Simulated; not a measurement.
Reactions of C2H8FNOSi2 (`C=C[Si](N)(F)O[SiH3]`).

Program: an electronic-structure code. Geometries: PBE0-D4/def2-TZVP. ΔE: electronic, gas phase. CCSD(T)/CBS is the MP2 limit (def2-TZVPP, def2-QZVPP) plus CCSD(T) − MP2 in def2-TZVPP, frozen cores. This one scheme is used for every species. DFT in def2-TZVPP. B3LYP here is the variant with VWN-RPA as its local correlation; programs differ in this. def2 core potentials past Kr. For Ge, Sb outer-core shells are correlated without core-valence functions, which leaves a few kJ/mol of doubt a bond. Scalar relativity is left out up to krypton. One conformer a species, not always the lowest.

```tsv
reaction	CCSD/CBS(def2) (kJ/mol)	PBE-D4 (kJ/mol)	ωB97X-V (kJ/mol)	B3LYP-D4 (kJ/mol)	CCSD(T)/CBS(def2) (kJ/mol)
`C=C[Si](N)(F)O[SiH3]` + `O[SiH2]F` → `F[SiH2]O[SiH3]` + `C=C[Si](N)(O)F`	0	1	1	2	1
`C=C[Si](N)(F)O[SiH3]` + `[NH2][SbH][OH]` → `[OH][SbH][NH][SiH3]` + `C=C[Si](N)(O)F`	44	35	43	45	41
`C=C[Si](N)(F)O[SiH3]` + NH₃ → `C=C[Si](N)(N)F` + silanol	64	55	61	65	63
`C=C[Si](N)(F)O[SiH3]` + `N[CH2][GeH3]` → `[SiH3]N[CH2][GeH3]` + `C=C[Si](N)(O)F`	61	48	58	59	58
`C=C[Si](N)(F)O[SiH3]` + `F[SiH](F)S` → `F[SiH](F)S[SiH3]` + `C=C[Si](N)(O)F`	45	25	41	45	41
`C=C[Si](N)(F)O[SiH3]` + `C[O][AlH][SH]` → `C[O][AlH][S][SiH3]` + `C=C[Si](N)(O)F`	46	28	43	47	43
`C=C[Si](N)(F)O[SiH3]` + CH₃OH → `C=C[Si](N)(F)OC` + silanol	19	13	15	18	18
`C=C[Si](N)(F)O[SiH3]` + H₂ → `C=C[SiH](F)O[SiH3]` + NH₃	50	50	51	54	53
`C=C[Si](N)(F)O[SiH3]` → `C=C[Si](N)(O)F` + `[SiH2]`	338	327	349	338	339
`C=C[Si](N)(F)O[SiH3]` + `N=CO` → `O/C=N/[SiH3]` + `C=C[Si](N)(O)F`	59	45	56	57	57
```

Largest T1 diagnostic: 0.014, for `[NH2][SbH][OH]`.

Wall times of runs on species here (2 to 15 atoms): PBE-D4/def2-TZVPP single point (22 runs), 0.1 to 4.2 s each on 2 to 4 threads, plus one NVIDIA H100 GPU for 4 of the runs; PBE0-D4/def2-TZVP vibrational analysis (16 runs), 0.15 s to 3.8 min each on 2 to 4 threads, plus one NVIDIA H100 GPU for one of the runs. They ran on various AMD EPYC, Arm Neoverse and Intel Xeon processors (where recorded). Some hosts and some GPUs were shared, and the program was a development build.
